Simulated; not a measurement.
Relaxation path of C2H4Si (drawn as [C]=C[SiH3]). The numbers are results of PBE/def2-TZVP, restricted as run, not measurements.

```xyz
7

C      1.0790    -0.0689    -0.1430
Si    -0.7485     0.0028     0.0756
C      1.8415     0.9235     0.3039
H      1.5326    -0.9212    -0.6366
H     -1.3575    -1.2054    -0.5002
H     -1.0688     0.0774     1.5088
H     -1.2783     1.1919    -0.6085
```
Charge 0, spin multiplicity 1.

Energy above the end point at the optimiser's evaluations (trial steps that it rejected included):

```
evaluation | kcal/mol
        1 | ############################## 47.42
        2 | ############################# 45.59
        3 | ############################# 45.26
        4 | ############################ 45.05
        5 | ############################ 44.10
        6 | ######################### 39.88
        7 | ##################### 33.91
        8 | ##################### 32.45
        9 | ################ 25.78
       10 | ############## 22.11
       11 | ########### 17.56
       12 | ######## 13.13
       13 | ##### 8.55
       14 | ### 4.18
       15 | # 1.25
       16 |  0.02
       17 |  0.00
       18 |  0.00
       19 |  0.00
```

Distances along the way (Å):

```tsv
evaluation	C1–Si2	Si2–C3
1	1.84	2.76
4	1.90	2.74
8	2.11	1.81
11	2.63	1.86
15	3.02	1.83
19	3.05	1.83
```

Outcome: it rearranges (lost C1–Si2; formed Si2–C3), SMILES C#C[SiH3]; minimum (C3v).
